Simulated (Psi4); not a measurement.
dimethyl selenide (C2H6Se), singlet, geometry from GFN2-xTB. Base run: SVWN/def2-TZVPD in Psi4 1.11.

Here is a job for Psi4.
```
memory 2 GB

molecule mol {
0 1
  C     1.427456   -0.352530    0.804101
  Se    0.018572    0.177668   -0.439477
  C    -1.491744   -0.262468    0.717145
  H     1.320476   -1.409446    1.036687
  H     2.381536   -0.173149    0.317011
  H     1.351604    0.247522    1.707869
  H    -1.464083   -1.323538    0.953742
  H    -2.402307   -0.025560    0.174512
  H    -1.432956    0.333430    1.624923
}

set basis def2-tzvpd
set reference rks

energy('svwn')
print_variables()
```

The base run was repeated with changes; each row names its change, and settings that it needs were set with it.

```json
[
 {"change": "base", "ΔE vs base (mEh)": "0.000", "basis functions": "185", "orbitals kept": "185", "dipole (D)": "1.55", "SCF cycles": "9"},
 {"change": "s_tolerance = 1e-3 (with s_orthogonalization canonical)", "ΔE vs base (mEh)": "0.269", "basis functions": "185", "orbitals kept": "178", "dipole (D)": "1.54", "SCF cycles": "9"},
 {"change": "s_tolerance = 1e-5 (with s_orthogonalization canonical)", "ΔE vs base (mEh)": "0.000", "basis functions": "185", "orbitals kept": "185", "dipole (D)": "1.55", "SCF cycles": "9"},
 {"change": "puream = off", "ΔE vs base (mEh)": "(withheld)", "basis functions": "(withheld)", "orbitals kept": "(withheld)", "dipole (D)": "1.54", "SCF cycles": "9"},
 {"change": "s_tolerance = 1e-4 (with s_orthogonalization canonical)", "ΔE vs base (mEh)": "0.199", "basis functions": "185", "orbitals kept": "180", "dipole (D)": "1.55", "SCF cycles": "9"},
 {"change": "s_tolerance = 1e-2 (with s_orthogonalization canonical)", "ΔE vs base (mEh)": "(withheld)", "basis functions": "185", "orbitals kept": "(withheld)", "dipole (D)": "1.54", "SCF cycles": "9"},
 {"change": "s_orthogonalization = partialcholesky", "ΔE vs base (mEh)": "0.000", "basis functions": "185", "orbitals kept": "185", "dipole (D)": "1.55", "SCF cycles": "9"},
 {"change": "s_tolerance = 1e-6 (with s_orthogonalization canonical)", "ΔE vs base (mEh)": "0.000", "basis functions": "185", "orbitals kept": "185", "dipole (D)": "1.55", "SCF cycles": "9"},
 {"change": "s_orthogonalization = symmetric", "ΔE vs base (mEh)": "0.000", "basis functions": "185", "orbitals kept": "185", "dipole (D)": "1.55", "SCF cycles": "9"}
]
```

Problem. Some entries are withheld; supply them.

Solution. 
- puream = off, ΔE vs base (mEh): -10.093
- puream = off, basis functions: 205
- puream = off, orbitals kept: 205
- s_tolerance = 1e-2 (with s_orthogonalization canonical), ΔE vs base (mEh): 3.074
- s_tolerance = 1e-2 (with s_orthogonalization canonical), orbitals kept: 160
